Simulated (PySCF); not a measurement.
Working out the ionisation energy of Rn²⁺

Rn²⁺ [Xe] 4f14 5d10 6s2 6p4 (3P) → Rn³⁺ [Xe] 4f14 5d10 6s2 6p3 (4S). Computed with PySCF 2.14 in cc-pVTZ-PP with ECP60MDF (5s4p3d1f, 39 functions), with scalar relativity through the core potential. Frozen: 5s2 5p6 5d10. Energies in hartree (1 hartree = 27.21139 eV):

```csv
part,Rn²⁺ (lower),Rn³⁺ (upper)
UHF,-286.449152,-285.437789
CCSD correlation,-0.089430,-0.062796
(T),-0.001833,-0.001188
```

Q: What does Hartree-Fock give?

A: (-285.437789) − (-286.449152) = 1.011363 hartree = 27.521 eV.

Q: What do CCSD and CCSD(T) give?

A: The CCSD correlation energies differ by 0.026634 hartree = 0.725 eV and the triples by 0.000645 hartree = 0.018 eV, so CCSD gives 28.246 eV and CCSD(T) 28.264 eV.

Reference: 29.4 ± 1 eV (semi-empirical (NIST evaluation); NIST Atomic Spectra Database, ionization energies), between the lowest levels; spin-orbit coupling is absent from the calculation.

What remains against the reference includes basis incompleteness, the frozen core and higher excitations.

Timing: of two of the runs behind this (PySCF), the shorter took 0.31 s of wall time and the longer 0.38 s, on one thread of Arm Neoverse V1. The hosts were shared with other jobs. Work shared with other runs, such as the integrals, isn't counted.
